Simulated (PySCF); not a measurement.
Cl2Ga2H4, neutral, multiplicity 1.

```xyz
8

Ga     0.0000    -1.7055     0.0029
Ga     0.0000     1.7055     0.0029
Cl     1.6901     0.0000    -0.0061
H      0.0000    -2.3221    -1.4249
H      0.0000    -2.3062     1.4376
Cl    -1.6901     0.0000    -0.0061
H      0.0000     2.3221    -1.4249
H      0.0000     2.3062     1.4376
```
Charge 0, spin multiplicity 1.

Geometry optimised at B3LYP-D3(BJ)/def2-SVP. The isomer is the one that the SMILES or the coordinates give; other isomers of the formula were not compared.

Computed with HF/pcSseg-1 (PySCF). Non-relativistic, no solvent.

Computed absolute GIAO shielding of each atom: isotropic value and principal components (ppm):
```json
[
 {"atom": "Ga1", "σ(iso)": "1669.5", "σ11": "1494.6", "σ22": "1523.9", "σ33": "1990.1", "span": "495.5"},
 {"atom": "Ga2", "σ(iso)": "1669.5", "σ11": "1494.6", "σ22": "1523.9", "σ33": "1990.1", "span": "495.5"},
 {"atom": "Cl3", "σ(iso)": "1022.0", "σ11": "886.8", "σ22": "1076.1", "σ33": "1102.9", "span": "216.0"},
 {"atom": "H4", "σ(iso)": "27.0", "σ11": "21.3", "σ22": "21.3", "σ33": "38.4", "span": "17.1"},
 {"atom": "H5", "σ(iso)": "27.0", "σ11": "21.3", "σ22": "21.3", "σ33": "38.4", "span": "17.1"},
 {"atom": "Cl6", "σ(iso)": "1022.0", "σ11": "886.8", "σ22": "1076.1", "σ33": "1102.9", "span": "216.0"},
 {"atom": "H7", "σ(iso)": "27.0", "σ11": "21.3", "σ22": "21.3", "σ33": "38.4", "span": "17.1"},
 {"atom": "H8", "σ(iso)": "27.0", "σ11": "21.3", "σ22": "21.3", "σ33": "38.4", "span": "17.1"}
]
```
